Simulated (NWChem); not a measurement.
```
        SMILES  formula       geometry optimised at
-  -----------  -------  --------------------------
A    C1=CCN=C1    C4H5N               PBE0/def2-SVP
B  C(=N\C)/C#C    C4H5N               PBE0/def2-SVP
C  FC1(F)C=CC1   C4H4F2  B3LYP/6-31G* (spherical d)
D    CC#CC(F)F   C4H4F2  B3LYP/6-31G* (spherical d)
```

Question: Rank by dipole moment, lowest first, as NWChem gives it at PBE/def2-TZVP. Flexible species stand in one conformer each, which need not be the lowest.

Answer: B (1.29 D), A (2.01 D), C (2.40 D), D (3.04 D)
